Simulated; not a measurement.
# Molecular dynamics of ClGaH₃N

Input file:

```yaml
crystal:
  periodic: [false, false, false]
  atoms:
    - { symbol: Ga, position_ang: [0.058961, -0.044985, 0.037174] }
    - { symbol: H, position_ang: [-0.053404, -0.461432, 1.533962] }
    - { symbol: "N", position_ang: [1.57917, -0.034639, -0.948821] }
    - { symbol: H, position_ang: [2.497895, -0.304711, -0.595765] }
    - { symbol: H, position_ang: [1.602452, 0.246952, -1.930268] }
    - { symbol: Cl, position_ang: [-1.692775, 0.598815, -1.071282] }
basis:
  gaussian: { orbitals: def2-SVP }
hamiltonian:
  xc: pbe
  dispersion: d4
md:
  timestep: 2.5
  n_steps: 40
  ensemble: nvt_nose_hoover
  temperature: 300.0
  initial_velocities: maxwell_boltzmann
  seed: 794041
```

Run as:

```bash
$ dft run input.yaml --threads 1 --pin off --max-ram 2048MiB --backend cpu --events-out ev --progress --plain --runs-dir out
```

It starts from a relaxed structure.

Output, in part (step lines, the closing report, with atoms numbered from 0):

```
md step     0: t =     0.00 fs  T =   300.0 K  F+E_penalty+E_count = -66414.79926231 eV  E_kin = 0.155112 eV  conserved = -66414.64415031 eV  (26 SCF iters)
[... lines left out ...]
Total energy: -66407.80912803 eV, -2440.4419726256 hartree
Atom 0 at     0.044670    -0.078173     0.117947 Å, force    -0.574706    -0.422743     0.094377 eV/Å
Atom 1 at    -0.510556    -0.620896     1.499070 Å, force     0.025104     0.093934     0.044121 eV/Å
Atom 2 at     1.849796    -0.077408    -0.057025 Å, force     0.227041     0.398736    -0.111096 eV/Å
Atom 3 at     2.351138    -0.907700    -0.417095 Å, force    -0.100266    -0.106020    -0.075323 eV/Å
Atom 4 at    -3.164749     3.311765   -18.039605 Å, force     0.000002     0.000001    -0.000003 eV/Å
Atom 5 at    -1.618872     0.615522    -1.128541 Å, force     0.422825     0.036092     0.047924 eV/Å
Dipole moment:     0.200144    -0.320607     0.139657 e Å
```

The steps, from the saved trajectory:

| time (fs) | T (K) | potential energy less start (eV) | conserved less start (meV/atom) |
| --- | --- | --- | --- |
| 0 | 300 | 0.000 | 0.00 |
| 2.5 | 247 | 0.136 | 18.06 |
| 5 | 206 | 0.234 | 30.91 |
| 7.5 | 296 | 0.143 | 23.44 |
| 10 | 152 | 0.517 | 73.35 |
| 12.5 | 503 | 0.745 | 141.69 |
| 15 | 380 | 0.831 | 145.34 |
| 17.5 | 434 | 0.282 | 58.57 |
| 20 | 405 | 0.219 | 45.49 |
| 22.5 | 303 | 0.579 | 96.80 |
| 25 | 628 | 0.346 | 86.03 |
| 27.5 | 279 | 0.916 | 150.89 |
| 30 | 1290 | 1.096 | 268.22 |
| 32.5 | 214 | 1.679 | 273.07 |
| 35 | 2106 | 0.534 | 246.16 |
| 37.5 | 20151 | 6.102 | 2760.58 |
| 40 | 104161 | 6.718 | 11175.80 |
| 42.5 | 64867 | 7.136 | 11125.23 |
| 45 | 42134 | 7.134 | 11121.26 |
| 47.5 | 30602 | 7.198 | 11127.86 |
| 50 | 22574 | 7.203 | 11126.46 |
| 52.5 | 16540 | 7.177 | 11123.65 |
| 55 | 12122 | 7.212 | 11130.00 |
| 57.5 | 9033 | 7.164 | 11126.91 |
| 60 | 6859 | 7.125 | 11125.98 |
| 62.5 | 5314 | 7.101 | 11128.21 |
| 65 | 4185 | 7.041 | 11123.62 |
| 67.5 | 3300 | 7.050 | 11125.22 |
| 70 | 2659 | 7.023 | 11123.32 |
| 72.5 | 2118 | 7.044 | 11124.17 |
| 75 | 1686 | 7.070 | 11124.58 |
| 77.5 | 1372 | 7.076 | 11124.07 |
| 80 | 1135 | 7.084 | 11124.87 |
| 82.5 | 986 | 7.054 | 11123.26 |
| 85 | 859 | 7.044 | 11124.24 |
| 87.5 | 780 | 7.009 | 11123.10 |
| 90 | 691 | 7.001 | 11124.17 |
| 92.5 | 604 | 6.992 | 11123.55 |
| 95 | 521 | 6.992 | 11123.69 |
| 97.5 | 449 | 6.995 | 11123.91 |
| 100 | 391 | 6.990 | 11123.06 |

The run went to its last step. The conserved energy changed by up to 11000 meV per atom, so the integration failed: the time step of 2.5 fs is too long for the fastest motions that this run met, and the later frames carry no physical meaning.

Parted: N3–H5 1.02 → 18.97 Å. It ends as ClGaH2N + H. Pairs count as bonded within 1.25 times the sum of covalent radii (0.12 Å more for H–H).

Last frame:

```xyz
6
Properties=species:S:1:pos:R:3
Ga 0.045 -0.078 0.118
H -0.511 -0.621 1.499
N 1.850 -0.077 -0.057
H 2.351 -0.908 -0.417
H -3.165 3.312 -18.040
Cl -1.619 0.616 -1.129
```

Time of the run: 100 s on 1 thread of Arm Neoverse V1, with other jobs on the host, peak memory 0.17 GiB.
